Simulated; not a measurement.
Reactions of CH$_{5}$NOSi (`O=CN[SiH3]`).

Calculated with an electronic-structure code (gas phase, PBE0-D4/def2-TZVP geometries, no zero-point term in ΔE). CCSD(T)/CBS adds triple-zeta CCSD(T) − MP2 to the extrapolated MP2 energy (def2 sets, frozen cores). This one scheme is used for every species. For Br outer-core shells are correlated without core-valence functions, which leaves a few kJ/mol of doubt a bond. Scalar relativity is left out up to krypton. One conformer a species, not always the lowest.

```json
{"reaction": "`O=CN[SiH3]` + `N[SiH](Br)CF` → `N[SiH]([SiH3])Br` + `O=CNCF`", "HF/CBS(def2) (eV)": "0.79", "CCSD(T)/CBS(def2) (eV)": "0.74"}
{"reaction": "`O=CN[SiH3]` → `C1N[SiH2]O1`", "HF/CBS(def2) (eV)": "0.19", "CCSD(T)/CBS(def2) (eV)": "0.05"}
{"reaction": "`O=CN[SiH3]` + `OC[SiH2]Cl` → `[SiH3]OC[SiH2]Cl` + `NC=O`", "HF/CBS(def2) (eV)": "-0.52", "CCSD(T)/CBS(def2) (eV)": "-0.36"}
{"reaction": "`O=CN[SiH3]` → `NC=O` + `[SiH2]`", "HF/CBS(def2) (eV)": "2.85", "CCSD(T)/CBS(def2) (eV)": "2.99"}
{"reaction": "`O=CN[SiH3]` + `[OH][Al]([F])[SH]` → `[F][Al]([SH])[O][SiH3]` + `NC=O`", "HF/CBS(def2) (eV)": "-0.81", "CCSD(T)/CBS(def2) (eV)": "-0.59"}
{"reaction": "`O=CN[SiH3]` → `NC1O[SiH2]1`", "HF/CBS(def2) (eV)": "1.74", "CCSD(T)/CBS(def2) (eV)": "1.28"}
{"reaction": "`O=CN[SiH3]` + `CC1N[SiH2]1` → `CC1[SiH2]N1[SiH3]` + `NC=O`", "HF/CBS(def2) (eV)": "-0.24", "CCSD(T)/CBS(def2) (eV)": "-0.16"}
{"reaction": "`O=CN[SiH3]` + `CCS` → `CCSC=O` + `N[SiH3]`", "HF/CBS(def2) (eV)": "0.46", "CCSD(T)/CBS(def2) (eV)": "0.24"}
{"reaction": "`O=CN[SiH3]` → `NC(=O)[SiH3]`", "HF/CBS(def2) (eV)": "0.85", "CCSD(T)/CBS(def2) (eV)": "0.72"}
{"reaction": "`O=CN[SiH3]` → `N[SiH2]C=O`", "HF/CBS(def2) (eV)": "0.72", "CCSD(T)/CBS(def2) (eV)": "0.62"}
```

Largest T1 diagnostic: 0.016, for `NC(=O)[SiH3]`.

Wall times of runs on species here (3 to 14 atoms): PBE0-D4/def2-TZVP relaxation (19 runs), 1.3 s to 2.7 min each; PBE0-D4/def2-TZVP vibrational analysis (16 runs), 0.9 s to 3.3 min each. They ran on 2 to 4 threads of various AMD EPYC, Arm Neoverse and Intel Xeon processors (where recorded). Some hosts were shared with other jobs. The program was a development build.
